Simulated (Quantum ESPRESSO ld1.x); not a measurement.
Cf III, configuration [Rn] 5f10.

Calculated with ld1.x of Quantum ESPRESSO 7.5: scalar-relativistic Kohn-Sham, RPBE, spin-unpolarised, spherical densities, point nucleus.

Energy parts (eV):
total: -896504.5
kinetic: 1089025.4
electron-nucleus: -2300220.1
Hartree: 329135.8
exchange-correlation: -14445.7

Orbitals (lengths in bohr, moments of r in powers of bohr):
orbital  occ.  eigenvalue (eV)      <r>       <r^4>
1s          2          -135855  0.01236   1.378e-07
2s          2         -26046.4  0.05189  0.00001827
2p          6         -21079.6  0.04936  0.00001795
3s          2         -6716.75   0.1341   0.0006434
3p          6         -5359.85   0.1401   0.0008123
3d         10         -4306.03   0.1278   0.0006331
4s          2         -1782.95   0.2886     0.01259
4p          6         -1341.49   0.3140     0.01816
4d         10         -940.198   0.3247     0.02240
4f         14         -529.208   0.3156     0.02335
5s          2         -416.589   0.5888      0.2095
5p          6         -276.346   0.6672      0.3549
5d         10         -140.629   0.7734      0.6950
5f         10         -18.2738    1.181       6.862
6s          2         -70.6180    1.301       5.166
6p          6         -38.3847    1.644       14.05

The highest occupied level is 5f at -18.274 eV. For comparison, the ionisation energy in NIST's Atomic Spectra Database is 22.4 eV (semi-empirical). In exact Kohn-Sham theory the highest level is minus the ionisation energy, but local and semilocal functionals leave it too shallow, through self-interaction and a potential that decays too fast; potentials with the right tail come closer. Summed over all electrons, <r^2> = 54.03 bohr^2, which gives a Langevin (diamagnetic) susceptibility term of -42.8 x 10^-6 cm^3/mol.

Beside tabulated values, note that spin-unpolarised runs miss the spin-polarisation part of the exchange energy of open shells, and scalar-relativistic runs lack spin-orbit coupling.

The run behind this took 2.1 s on one thread (processor not recorded).
